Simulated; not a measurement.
Values are calculated unless marked as measured or tabulated.
Bk4+, configuration [Rn] 5f7. Level of theory: Dirac Kohn-Sham, PBEsol, spin-unpolarised, spherical densities, finite nucleus; open shells are shared between the two j in proportion to 2j + 1; Fermi nuclear charge, rms radius 5.82 fm (estimated from 0.836 A^(1/3) + 0.57 fm) (a radial shooting solver on a logarithmic mesh with Libxc functionals).

Normalised radial functions P(r) = r R(r) (large component), r in bohr:

r           6p1/2    6p3/2
0.002013   0.0292   0.0055
0.003175   0.0451   0.0122
0.00501    0.0704   0.0261
0.007841   0.1077   0.0522
0.01237    0.1563   0.0965
0.01952    0.1944   0.1525
0.03055    0.1646   0.1780
0.0482    -0.0054   0.0868
0.07605   -0.2393  -0.1438
0.12      -0.1590  -0.2230
0.1878     0.2959   0.1482
0.2963     0.1656   0.2844
0.4675    -0.5255  -0.3655
0.7317     0.0038  -0.2577
1.155      0.9594   0.7354
1.822      0.7049   0.8234
2.874      0.1495   0.2553
4.498      0.0074   0.0204
7.097      0.0000   0.0002

6p1/2: eigenvalue -74.975 eV, 4 radial nodes at r = 0.0477, 0.142, 0.328, 0.731 bohr, <r> = 1.43 bohr, 90 % of the charge inside 2.03 bohr. 6p3/2: eigenvalue -60.991 eV, 4 radial nodes at r = 0.0583, 0.163, 0.371, 0.826 bohr, <r> = 1.64 bohr, 90 % of the charge inside 2.33 bohr.

Run time: the run behind this took 0.28 s of wall time on one thread (processor not recorded).
